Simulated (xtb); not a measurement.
xtb was given this input:
```
$ xtb mol.xyz --gfn 2 --chrg 1 --alpb chcl3 --json

# file mol.xyz
3

N     -0.00000000    -0.00000000    -0.43539476
N      0.00000000     0.00000000     0.64482984
H     -0.00000000    -0.00000000    -1.46604558
```

### Question
What does this run give for the total energy, HOMO-LUMO gap?

### Answer

The total energy is -5.8526 Eh and the HOMO-LUMO gap is 5.18 eV.
